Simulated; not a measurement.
Reactions of `[SiH3]OCCCl`.

Program: an electronic-structure code. Geometries: PBE0-D4/def2-TZVP. ΔE: electronic, gas phase. CCSD(T)/CBS adds triple-zeta CCSD(T) − MP2 to the extrapolated MP2 energy (def2 sets, frozen cores). This one scheme is used for every species. def2 core potentials past Kr. For I outer-core shells are correlated without core-valence functions, which leaves a few kJ/mol of doubt a bond. Each species was taken in one conformer, which may not be the lowest.

Question: Order these by ΔE at CCSD(T)/CBS, lowest first. (Best estimate.)
A. `[SiH3]OCCCl` → `OCC[SiH2]Cl`
B. `[SiH3]OCCCl` + HI → `ClCCI` + `O[SiH3]`
C. `[SiH3]OCCCl` → `C[Si](C)(O)Cl`
D. `[SiH3]OCCCl` → `CO[SiH](C)Cl`
E. `[SiH3]OCCCl` + H–F → `FCO[SiH3]` + `CCl`

Answer: C (-322.7 kJ/mol), D (-213.8 kJ/mol), A (-66.6 kJ/mol), B (-48.8 kJ/mol), E (+30.2 kJ/mol).

Largest T1 diagnostic: 0.012, for `FCO[SiH3]`.

Wall times of runs on species here: PBE0-D4/def2-TZVP vibrational analysis (8 runs), 1.2 s to 3.6 min each. They ran on 2 to 4 threads of Arm Neoverse V1 or Arm Neoverse V2 (where recorded). Some shared hosts; development build.
